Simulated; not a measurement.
A set of 12 reactions (ligand exchange), with CCSD(T)/CBS values in kJ/mol:

| reaction | ΔE |
| --- | --- |
| `C#C[Si](F)(F)[GaH2]` + HCl → `C#C[Si](F)(F)Cl` + `[GaH3]` | -95.3 |
| `CC[CH2][Zn][CH3]` + `C#CO` → `C#C[O][Zn][CH3]` + `CCC` | -117.4 |
| `O[SiH2][InH][F]` + HI → `[F][InH][I]` + `O[SiH3]` | -113.5 |
| `[SiH3][CH2][AlH][GaH2]` + NH₃ → `[NH2][AlH][GaH2]` + `C[SiH3]` | -82.0 |
| `C[Se][SnH]([Cl])[Cl]` + H₂Se → `[Cl][SnH]([Cl])[SeH]` + `C[SeH]` | 9.0 |
| `[OH][Sc]([Cl])[O][SiH3]` + H–F → `[F][Sc]([Cl])[O][SiH3]` + H₂O | -43.7 |
| `C/C([SiH3])=C\O` + `[OH][AlH2]` → `[AlH2][O][SiH3]` + `C/C=C/O` | -101.2 |
| `C/C([SiH3])=C\O` + `N[SiH2][GaH2]` → `[SiH3]N[SiH2][GaH2]` + `C/C=C/O` | -63.1 |
| `[F][Sn]([F])([SiH3])[SiH3]` + `[SiH3]S[SiH2]S` → `[SiH3]S[SiH2]S[SiH3]` + `[F][SnH]([F])[SiH3]` | -35.8 |
| `FC[SiH2][InH2]` + `CN[SiH3]` → `C[N]([SiH3])[InH2]` + `FC[SiH3]` | -5.7 |
| `N=C[SiH2][GeH2][F]` + NH₃ → `N=C[SiH2]N` + `[F][GeH3]` | -34.3 |
| `O[CH2][Ga]([OH])[OH]` + H–F → `O[CH2][Ga]([OH])[F]` + H₂O | -23.1 |

Calculated with an electronic-structure code (gas phase, PBE0-D4/def2-TZVP geometries, no zero-point term in ΔE). CCSD(T)/CBS adds triple-zeta CCSD(T) − MP2 to the extrapolated MP2 energy (def2 sets, frozen cores). This one scheme is used for every species. Double bonds are as drawn, so ΔE can hold a change between cis and trans. Functionals use def2-TZVPP. B3LYP here is the variant with VWN-RPA as its local correlation; programs differ in this. Elements past krypton have def2 core potentials. For Ga, Ge, I, In, Sc, Se, Sn outer-core shells are correlated without core-valence functions, which leaves a few kJ/mol of doubt a bond. Scalar relativity is left out up to krypton. Each species was taken in one conformer, which may not be the lowest.

**Question.** Give the mean, mean absolute and largest difference (level minus CCSD(T)/CBS, kJ/mol) for: PBE0-D4, B3LYP-D4, ωB97X-V, B2PLYP, PBE, PBE0, B3LYP, HF/def2-TZVPP, MP2/def2-TZVPP, SCS-MP2/def2-TZVPP, CCSD/def2-TZVPP, CCSD(T)/def2-TZVPP, SCS-MP2/def2-QZVPP, CCSD/CBS(def2). (An estimate is asked.)

**Answer.** The program gave:
| level | mean | mean absolute | largest |
| --- | --- | --- | --- |
| PBE0-D4 | 4.9 | 7.2 | 18.5 |
| B3LYP-D4 | 0.5 | 5.0 | 11.7 |
| ωB97X-V | -1.1 | 4.4 | 10.4 |
| B2PLYP | -2.9 | 5.8 | -14.2 |
| PBE | 7.3 | 11.5 | 23.4 |
| PBE0 | 3.6 | 7.1 | 20.6 |
| B3LYP | -1.7 | 9.3 | -20.1 |
| HF/def2-TZVPP | -16.0 | 18.8 | -37.0 |
| MP2/def2-TZVPP | -2.2 | 2.9 | -8.5 |
| SCS-MP2/def2-TZVPP | -4.8 | 4.9 | -10.8 |
| CCSD/def2-TZVPP | -1.9 | 3.3 | -6.9 |
| CCSD(T)/def2-TZVPP | -0.2 | 1.4 | 6.7 |
| SCS-MP2/def2-QZVPP | -5.3 | 5.5 | -11.3 |
| CCSD/CBS(def2) | -1.8 | 2.5 | -5.3 |

The largest T1 diagnostic in the set is 0.016, for `C#C[O][Zn][CH3]` (customary mark 0.02).

CCSD(T)/CBS is a level of theory with its own doubt, and the functionals carry their triple-zeta basis error, so these figures describe this set and don't rank the functionals.

Wall times of runs on species here (2 to 15 atoms): PBE0-D4/def2-TZVPP single point (43 runs), 0.15 to 9.5 s each on 2 to 4 threads, plus one NVIDIA H100 GPU for 2 of the runs; B3LYP-D4/def2-TZVPP single point (43 runs), 0.25 to 14 s each on 2 to 4 threads, plus one NVIDIA H100 GPU for 2 of the runs; CCSD(T)/def2-QZVPP single point (9 runs), 0.75 to 33 s each on 2 to 4 threads; MP2/def2-QZVPP single point (31 runs), 4.2 to 51 s each on 2 to 4 threads, plus one NVIDIA H100 GPU for 3 of the runs; CCSD(T)/def2-TZVPP single point (41 runs), 0.25 s to 8.5 min each on 2 to 4 threads, plus one NVIDIA H100 GPU for 3 of the runs; PBE0-D4/def2-TZVP vibrational analysis (40 runs), 0.8 s to 4.1 min each on 2 to 4 threads, plus one NVIDIA H100 GPU for 4 of the runs. They ran on various AMD EPYC, Arm Neoverse and Intel Xeon processors (where recorded). Some hosts and some GPUs were shared with other jobs. The program was a development build.
